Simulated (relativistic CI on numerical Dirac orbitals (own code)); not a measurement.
## Rn⁹⁺: computed level list

These numbers are calculated, not measured: Dirac-Coulomb-Breit CI, KLI orbitals optimised for each configuration, QED by a radiative potential, unscaled Slater integrals (own radial code, finite nucleus).

CI space (outside the closed core [Kr] 4d10 4f14): 5s2 5p6 5d9, 5s2 5p6 5d8 6s, 5s2 5p6 5d8 5f, 5s2 5p5 5d10, 5s2 5p6 5d8 6p, 5s2 5p6 5d8 5g, 5s2 5p6 5d7 6s 6p, 5s2 5p6 5d7 5f 6s, 5s2 5p6 5d8 6d, 5s 5p6 5d10, 5s2 5p5 5d9 5f, 5s2 5p6 5d8 7s, 5s2 5p6 5d8 7p, 5s2 5p6 5d8 6f, 5s2 5p5 5d9 5g, 5s2 5p5 5d9 6s, 5s2 5p6 5d8 8p, 5s2 5p6 5d7 5g 6p, 5s2 5p6 5d8 7f, 5s 5p6 5d9 5f, 5s2 5p6 5d8 8f, 5s2 5p5 5d9 6d, 5s2 5p5 5d9 7s, 5s 5p6 5d8 6s 6p, 5s2 5p6 5d7 6s2, 5s2 5p6 5d6 5f 6s2, 5s2 5p6 5d6 6s2 6p, 5s2 5p6 5d6 5g 6s2, 5s2 5p6 5d6 6s2 6d. Double excitations out of closed p, d and f shells are left out; levels of such configurations are missing from the list, as are those of other unlisted configurations, and high levels can miss mixing partners.

The lowest level is 5s2 5p6 5d9 2D_5/2, with 100 % of that term; Hund's rules for 5s2 5p6 5d9 give 2D with J = 5/2, in agreement.

| No. | Configuration | Term | J | E (eV) | % | jj configuration (%) |
| --- | --- | --- | --- | --- | --- | --- |
| 1 | 5s2 5p6 5d9 | 2D | 5/2 | 0.0000 | 100 | 5d5/2^5 (100) |
| 2 | 5s2 5p6 5d9 | 2D | 3/2 | 4.7300 | 100 | 5d3/2^3 5d5/2^6 (100) |
| 3 | 5d8(3F) 6s | 4F | 9/2 | 39.1037 | 94 | 5d5/2^4 6s (96) |
| 4 | 5d8(3F) 6s | 2F | 7/2 | 40.3381 | 48 | 5d5/2^4 6s (92) |
| 5 | 5d8(1D) 6s | 2D | 5/2 | 41.1305 | 44 | 5d5/2^4 6s (98) |
| 6 | 5d8(1D) 6s | 2D | 3/2 | 41.5578 | 52 | 5d5/2^4 6s (93) |
| 7 | 5d8(3F) 6s | 4F | 5/2 | 44.0201 | 75 | 5d3/2^3 5d5/2^5 6s (96) |
| 8 | 5d8(3F) 6s | 4F | 7/2 | 44.0692 | 56 | 5d3/2^3 5d5/2^5 6s (94) |
| 9 | 5d8(3P) 6s | 4P | 1/2 | 44.1750 | 66 | 5d5/2^4 6s (84) |
| 10 | 5d8(3P) 6s | 4P | 3/2 | 45.4857 | 62 | 5d3/2^3 5d5/2^5 6s (92) |
| 11 | 5d8(3F) 6s | 2F | 5/2 | 45.7445 | 42 | 5d3/2^3 5d5/2^5 6s (99) |
| 12 | 5d8(3P) 6s | 2P | 3/2 | 46.5759 | 52 | 5d3/2^3 5d5/2^5 6s (87) |
| 13 | 5d8(1G) 6s | 2G | 9/2 | 46.9289 | 94 | 5d3/2^3 5d5/2^5 6s (96) |
| 14 | 5d8(1G) 6s | 2G | 7/2 | 47.1078 | 89 | 5d3/2^3 5d5/2^5 6s (98) |
| 15 | 5d8(3P) 6s | 2P | 1/2 | 47.3231 | 79 | 5d3/2^3 5d5/2^5 6s (93) |
| 16 | 5d8(1D) 6s | 2D | 3/2 | 49.7653 | 45 | 5d3/2^2 5d5/2^6 6s (86) |
| 17 | 5d8(3F) 6s | 2F | 5/2 | 50.0519 | 39 | 5d3/2^2 5d5/2^6 6s (96) |
| 18 | 5d8(1S) 6s | 2S | 1/2 | 54.6971 | 69 | 5d3/2^2 5d5/2^6 6s (91) |
| 19 | 5d8(3F) 6p | 4D° | 7/2 | 54.9853 | 56 | 5d5/2^4 6p1/2 (94) |
| 20 | 5d8(3F) 6p | 2G° | 9/2 | 55.4953 | 40 | 5d5/2^4 6p1/2 (95) |
| 21 | 5d8(1D) 6p | 2D° | 3/2 | 56.6438 | 33 | 5d5/2^4 6p1/2 (97) |
| 22 | 5d8(1D) 6p | 2F° | 5/2 | 56.8398 | 38 | 5d5/2^4 6p1/2 (95) |
| 23 | 5d8(1S) 6p | 2P° | 1/2 | 59.4796 | 48 | 5d5/2^4 6p1/2 (84) |
| 24 | 5d8(3F) 6p | 4G° | 7/2 | 59.6611 | 59 | 5d3/2^3 5d5/2^5 6p1/2 (97) |
| 25 | 5d8(3F) 6p | 4D° | 5/2 | 59.6717 | 37 | 5d3/2^3 5d5/2^5 6p1/2 (95) |
| 26 | 5d8(3P) 6p | 4D° | 3/2 | 60.8863 | 38 | 5d3/2^3 5d5/2^5 6p1/2 (93) |
| 27 | 5d8(3P) 6p | 4P° | 1/2 | 61.3442 | 60 | 5d3/2^3 5d5/2^5 6p1/2 (94) |
| 28 | 5d8(3F) 6p | 4G° | 5/2 | 61.4428 | 24 | 5d3/2^3 5d5/2^5 6p1/2 (90) |
| 29 | 5d8(1G) 6p | 2H° | 9/2 | 62.3815 | 76 | 5d3/2^3 5d5/2^5 6p1/2 (92) |
| 30 | 5d8(3P) 6p | 4D° | 3/2 | 62.4059 | 36 | 5d3/2^3 5d5/2^5 6p1/2 (89) |

Energies count from the lowest computed level; ° marks odd parity. Percentages are summed over parent terms; the parents shown are those of the largest component, closed shells are left out there. Filled j subshells are mostly left out of the jj labels.

The mean weight of the leading LS term, summed over parents, in these 30 levels is 58 %, and that of the leading jj configuration (from the same eigenvectors) 94 %, so jj coupling describes them better and the LS labels are nominal.

At this charge transitions that keep the count of f electrons are usually good to a few per cent. Terms inside the open d or f shell come out 10 to 20 % too wide with unscaled integrals. Levels and lines within the n = 5 or 6 shells can be off by up to 10 % or somewhat more, and those that change n by about 2 %, since core polarisation is missing. Levels that differ in their count of f electrons can be misplaced by several ten thousand cm⁻¹, since the correlation energy of f electrons is missing or only estimated; rates across such gaps can be off by orders of magnitude.

LS names give the leading component of a level, which can be under half, so a name can repeat, a term be missing and a line seem to break the LS rules.

Timing: the run behind this took 5 s of wall time on one thread of Intel Xeon 6975P-C (Granite Rapids). The host was shared, so the time is rough.
